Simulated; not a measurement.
Reaction (hydrogenolysis of a C–C bond): `[F][In]([F])[O]CC(F)(F)F` + H₂ → `C[O][In]([F])[F]` + `FC(F)F`

Isolated molecules relaxed with PBE0-D4/def2-TZVP; ΔE leaves out vibrations. CCSD(T)/CBS is the MP2 limit (def2-TZVPP, def2-QZVPP) plus CCSD(T) − MP2 in def2-TZVPP, frozen cores. This one scheme is used for every species. Functionals use def2-TZVPP. def2 core potentials past Kr. For In outer-core shells are correlated without core-valence functions, which leaves a few kJ/mol of doubt a bond. Each species was taken in one conformer, which may not be the lowest. Close contacts that the SMILES don't draw, and that count in the energies: F···In 2.52 Å in `[F][In]([F])[O]CC(F)(F)F`.

CCSD(T)/CBS gives -0.13 eV.

Question: Another level gave -0.42 eV. Which?
A. CAM-B3LYP/def2-TZVPP
B. revPBE/def2-TZVPP
C. CCSD(T)/def2-TZVPP
D. r2SCAN-D4/def2-TZVPP

Answer: B. revPBE -0.42, CAM-B3LYP -0.28, r2SCAN-D4 -0.10, CCSD(T)/def2-TZVPP -0.18 eV.

Question: What do rigid-rotor, harmonic-oscillator terms from PBE0-D4/def2-TZVP frequencies (298.15 K, 1 bar) make of the CCSD(T)/CBS value? (An estimate is asked.)

Answer: The calculation gave: ΔZPE = +0.25 eV, ΔH = +0.08 eV, ΔS = 69 J/(mol·K), ΔG = -0.13 eV. Modes under 50 cm⁻¹ make the entropy rough.

Largest T1 diagnostic among the species: 0.017.

The D4 term adds +0.14 eV with B3LYP and +0.08 eV with PBE0; it sums over pairs of atoms, weighted by their polarisabilities, and B3LYP, whose exchange is more repulsive, gets the larger term. From BLYP to BHLYP (50 % exact exchange), in def2-TZVPP and without D4, ΔE moves by +0.11 eV. Leaving LDA and LC-ωPBE aside and taking each functional with its dispersion term where it has one, the values, not all of them listed here, spread over 0.20 eV, from B2PLYP to r2SCAN-D4. LDA lies +0.27 eV from PBE without D4.

B3LYP here is the variant with VWN-RPA as its local correlation; programs differ in this.

CCSD(T)/CBS has its own doubt, a few kJ/mol and more with outer-core shells, so smaller differences from it don't rank the levels.

Wall-clock times of runs on species here (2 to 11 atoms): PBE0-D4/def2-TZVPP single point (4 runs), 0.05 to 4 s each on 2 to 4 threads, plus one NVIDIA H100 GPU for one of the runs; PBE0-D4/def2-TZVP vibrational analysis (4 runs), 0.15 s to 2.9 min each on 2 to 4 threads, plus one NVIDIA H100 GPU for one of the runs. They ran on AMD EPYC 7R13 or Arm Neoverse V2 (where recorded). Some hosts and some GPUs were shared, so the times are rough. The program was a development build.
